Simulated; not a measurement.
Gas-phase electronic energies from the program, PBE0-D4/def2-TZVP geometries. CCSD(T)/CBS adds triple-zeta CCSD(T) − MP2 to the extrapolated MP2 energy (def2 sets, frozen cores). For Ge, Se outer-core shells are correlated without core-valence functions, which leaves a few kJ/mol of doubt a bond. Scalar relativity is left out up to krypton. One conformer a species, not always the lowest.

Consider the substitution at a C–N bond: `O=C(S)[NH][GeH3]` + `O=C[SeH]` → `O=C[Se]C(=O)S` + `[NH2][GeH3]`.

| species | SCS-MP2/def2-QZVPP energy (Eh) |
| --- | --- |
| `O=C(S)[NH][GeH3]` | -2644.45764 |
| `O=C[SeH]` | -2514.75567 |
| `O=C[Se]C(=O)S` | -3025.66166 |
| `[NH2][GeH3]` | -2133.52606 |

Question: Work out ΔE.

Answer: ΔE = (-3025.66166) + (-2133.52606) − (-2644.45764) − (-2514.75567) = 0.02559 Eh = +16.1 kcal/mol. CCSD(T)/CBS gives +16.1 kcal/mol.

Largest T1 diagnostic among the species: 0.017.

In def2-TZVPP, CCSD(T) changes the Hartree–Fock value by −7.5 kcal/mol (the triples alone add −1.6 kcal/mol) and MP2 changes it by −8.3 kcal/mol. From r2SCAN to r2SCAN0 (25 % exact exchange), in def2-TZVPP and without D4, ΔE moves by +2.2 kcal/mol. Leaving LDA and LC-ωPBE aside and taking each functional with its dispersion term where it has one, the values, not all of them listed here, spread over 6.0 kcal/mol, from BLYP-D4 to BHLYP-D4. LDA lies +3.2 kcal/mol from PBE without D4.

Wall times of runs on species here (5 to 10 atoms): BLYP-D4/def2-TZVPP single point (4 runs), 1.1 to 4.1 s each; LC-wPBE/def2-TZVPP single point (3 runs), 2.6 to 4 s each; PBE0-D4/def2-TZVP relaxation (4 runs), 9 s to 1.7 min each; CCSD(T)/def2-TZVPP single point (4 runs), 19 s to 6.2 min each. They ran on 2 to 4 threads of Arm Neoverse N1 or Arm Neoverse V1 (where recorded). Some hosts were shared, and the program was a development build.
